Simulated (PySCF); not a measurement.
Mayer bond orders and bond lengths

Species: C₆H₃ClFN₃.
Atom-mapped SMILES: `[F:1][c:2]1[cH:3][cH:4][cH:5][c:6]2[c:7]([Cl:8])[n:9][n:10][n:11]12` (hydrogens: H12 on C3; H13 on C4; H14 on C5)

Bond orders from the PBE0/pcSseg-1 density (PySCF). Isolated species at its GFN2-xTB geometry, gas phase.

(1) How far do the computed orders between heavy atoms stray from the drawn ones?

(2) Give the Mayer order of every bond, beside its length.

Results:

(1) The largest departure is 0.579, at N11–C6 (drawn aromatic, 0.921), counting aromatic bonds as 1.5. The bonds drawn aromatic range from 0.92 to 1.58.

(2) 
| bond | drawn as | length (Å) | Mayer order |
| --- | --- | --- | --- |
| F1–C2 | single | 1.329 | 0.998 |
| C2–C3 | aromatic | 1.358 | 1.581 |
| C3–C4 | aromatic | 1.415 | 1.242 |
| C4–C5 | aromatic | 1.364 | 1.585 |
| C5–C6 | aromatic | 1.401 | 1.201 |
| C6–C7 | aromatic | 1.403 | 1.179 |
| C7–Cl8 | single | 1.696 | 1.094 |
| C7–N9 | aromatic | 1.332 | 1.366 |
| N9–N10 | aromatic | 1.284 | 1.413 |
| N10–N11 | aromatic | 1.330 | 1.106 |
| N11–C2 | aromatic | 1.358 | 1.033 |
| N11–C6 | aromatic | 1.387 | 0.921 |
| C3–H12 | single | 1.077 | 0.944 |
| C4–H13 | single | 1.077 | 0.964 |
| C5–H14 | single | 1.077 | 0.968 |

Bonds between the same two heavy elements. C–C: lowest C6–C7 (1.179, 1.403 Å), highest C4–C5 (1.585, 1.364 Å); in 2 of the 10 pairs the longer bond (by over 0.003 Å) has the higher order (by 0.02 or more). C–N: lowest N11–C6 (0.921, 1.387 Å), highest C7–N9 (1.366, 1.332 Å). N–N: lowest N10–N11 (1.106, 1.330 Å), highest N9–N10 (1.413, 1.284 Å).

Problem. Sum the orders of all bonds at each heavy atom with more than one neighbour and set the sums beside the valence in the SMILES.

Solution. C2 3.612 (drawn 4), C3 3.767 (drawn 4), C4 3.791 (drawn 4), C5 3.754 (drawn 4), C6 3.301 (drawn 4), C7 3.639 (drawn 4), N9 2.779 (drawn 3), N10 2.519 (drawn 3), N11 3.060 (drawn 3). Orders between atoms that aren't bonded are not in these sums.

Mayer orders depend on the basis set.

Run time: the PBE0/pcSseg-1 NMR shielding run behind this (14 atoms in its input) needed 31 s (wall time) on one thread of AMD EPYC 9R14, with a peak memory of 0.92 GiB. The host was shared with other jobs, which can slow a run.
